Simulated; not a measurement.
Q: Numerical settings for the astatine ion At3+, [Hg] 6p2. Method: scalar-relativistic Kohn-Sham, r2SCAN, spin-polarised, spherical densities, finite nucleus; open shells are filled with parallel spins first (spin-orbit coupling, left out, can overturn this in heavy ions); meta-GGA in the generalised Kohn-Sham scheme; Fermi nuclear charge, rms radius 5.5391 fm; computed with a radial shooting solver on a logarithmic mesh with Libxc functionals. The defaults (mesh step 0.008 in ln r, mesh end at 40 bohr or more with all orbitals vanishing there, Anderson mixing 0.5 over 9 steps, residual threshold near 1e-9 with the energy settled to 1e-9 hartree or 1e-11 of itself, here a cap of 94 iterations) give E = -22860.603 hartree and 6p at -33.467 eV in 12 iterations. Run on one thread of a shared host, so times are rough (Arm Neoverse N1): 0.35 s of CPU time, 0.35 s wall, 12 iterations on 2259 mesh points. One setting is changed at a time: mesh step in ln r 0.003; mesh step in ln r 0.005; mesh step in ln r 0.03; mesh end (bohr) 400; mesh end (bohr) 20; residual threshold 1e-05; residual threshold 0.01; mixing 0.2; linear mixing, mixing 0.2; linear mixing, mixing 0.05; mixing history 3; iteration cap 8. Which runs fail to converge, and which converge to a wrong energy?

A: Not converged within the cap: linear mixing, mixing 0.05; iteration cap 8. No run marked as converged misses the energy by more than 1 mhartree.
